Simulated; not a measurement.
C₄H₆MoO₄S₄⁺, that is cis-MoO2(S2COMe)2 with one electron fewer. The state is a doublet with charge 1. Geometry PBE-D4/def2-SVP, that of the neutral singlet; atoms count from 1.

```xyz
19

Mo    1.963    0.778    0.111
O     3.466    0.457   -0.618
O     2.235    1.792    1.455
S     0.768   -1.210   -1.323
C     0.821   -2.017    0.156
O     0.381   -3.265    0.236
C     0.450   -3.962    1.489
S     1.436   -1.179    1.554
H     0.071   -4.980    1.288
H     1.498   -4.006    1.852
H    -0.182   -3.460    2.250
S     1.167    2.211   -1.733
C    -0.424    2.235   -1.031
O    -1.303    2.989   -1.677
C    -2.647    3.056   -1.177
S    -0.748    1.326    0.351
H    -3.189    3.728   -1.866
H    -3.108    2.046   -1.171
H    -2.655    3.462   -0.145
```

In the def2 sets Mo takes a core potential; there is no spin–orbit coupling. Single mean-field runs in def2-TZVP are fitted with def2-universal-jkfit.

Problem. Estimate the Mulliken populations from the PBE0/def2-TZVP orbitals of the program.

Solution. 
```tsv
atom	charge (e)	spin (α − β)	d electrons
Mo1	0.86	-0.05	4.02
O2	-0.40	0.01	–
O3	-0.40	0.01	–
S4	0.06	0.47	–
C5	0.32	-0.07	–
O6	-0.12	0.01	–
C7	-0.28	0.00	–
S8	-0.04	0.15	–
H9	0.20	0.00	–
H10	0.19	0.00	–
H11	0.18	0.00	–
S12	-0.01	0.16	–
C13	0.33	-0.05	–
O14	-0.13	-0.01	–
C15	-0.27	0.00	–
S16	-0.02	0.36	–
H17	0.19	0.00	–
H18	0.17	0.00	–
H19	0.18	0.00	–
```
Mulliken values depend strongly on the basis.

Problem. Where does the spin sit?

Solution. Summed by element: Mo -0.05, O 0.02, S 1.14, C -0.11, H 0.00, of 1 unpaired in all. Largest on single atoms: S4 0.47, S16 0.36, S12 0.16.

Problem. And the Mayer bond orders between heavy atoms (over 0.3)?

Solution. Mo1–O2 2.01 (1.70 Å); Mo1–O3 2.00 (1.71 Å); Mo1–S4 0.54 (2.73 Å); Mo1–S8 0.80 (2.49 Å); Mo1–S12 0.87 (2.47 Å); Mo1–S16 0.49 (2.78 Å); S4–C5 1.25 (1.69 Å); C5–O6 1.31 (1.33 Å); C5–S8 1.30 (1.74 Å); O6–C7 0.86 (1.44 Å); S12–C13 1.25 (1.74 Å); C13–O14 1.30 (1.33 Å); C13–S16 1.31 (1.69 Å); O14–C15 0.86 (1.44 Å).
